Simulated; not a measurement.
Input (PBE0/6-31G*):

Input:
```yaml
crystal:
  periodic: [false, false, false]
  atoms:
    - {symbol: B, position_ang: [0.26587793, -0.29169300, 0.52924554]}
    - {symbol: F, position_ang: [0.91071220, 0.07456891, -0.64518997]}
    - {symbol: F, position_ang: [-1.05842216, 0.08748276, 0.35116467]}
basis:
  gaussian:
    orbitals: 6-31G*
hamiltonian:
  xc: {name: PBE0}
total_charge: -1
```

End of the output:

```
integrals: 0.01 GiB planned
402 factors; their error is unknown
mean field: 0.09 GiB planned
mean field evaluation 1: about -6102.6484 eV, gradient 3.0e1 eV
mean field evaluation 2: about -6102.1196 eV, gradient 3.8e1 eV
mean field evaluation 4: about -6104.1471 eV, gradient 2.9e-1 eV
mean field evaluation 8: about -6104.1405 eV, gradient 6.6e-4 eV
mean field -6104.14052481 eV, -224.3230267516 hartree, gradient 1.2e-5 eV, S^2 0.000000; 0 other end points of the search recorded, 0 dependent functions left out
reference -6104.14053531 eV, -224.3230271376 hartree; 12, 12 occupied and 33, 33 virtual orbitals, 402 factors
Total energy: -6104.14053531 eV, -224.3230271376 hartree
```
